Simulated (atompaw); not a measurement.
PBE PAW (atompaw) dataset for La (Z = 57), scalar-relativistic all-electron reference.

```json
{"Element": "La", "Generator": "atompaw 4.2.0.5", "Type": "PAW", "Functional": "PBE", "Relativity": "scalar-relativistic", "Frozen core": "[Xe]", "Valence charge": "3", "Reference configuration": "4f0 5d1 6s1.75 6p0 (charge +0.25)", "Partial waves": "6s (bound): rc 3.00 bohr; 6s channel at 0.65 Ry: rc 3.00 bohr; 6p (bound, empty): rc 3.00 bohr; 6p channel at 0.55 Ry: rc 3.00 bohr; 5d (bound): rc 3.00 bohr; 5d channel at 1.25 Ry: rc 3.00 bohr; 4f (bound, empty): rc 1.65 bohr; 4f channel at 0.3 Ry: rc 1.65 bohr", "Local potential": "vpsmatchnc scheme with l = 4 at 0.5 Ry, radius 2.35 bohr", "Core correction": "smooth core density matched at 2.50 bohr", "Augmentation charge": "besselshape compensation charge, radius 2.65 bohr; PAW radius 3.00 bohr; waves and projectors: custom rrkj gramschmidtortho"}
```

Question: Does the generator finish with these settings?

Answer: No. atompaw 4.2.0.5 stopped with "atompaw: The overlap operator has at least one negative eigenvalue!": the overlap operator built from these waves and projectors is not positive definite.

Timing: the atompaw run behind this lasted 13 s of wall time on one thread (processor not recorded).
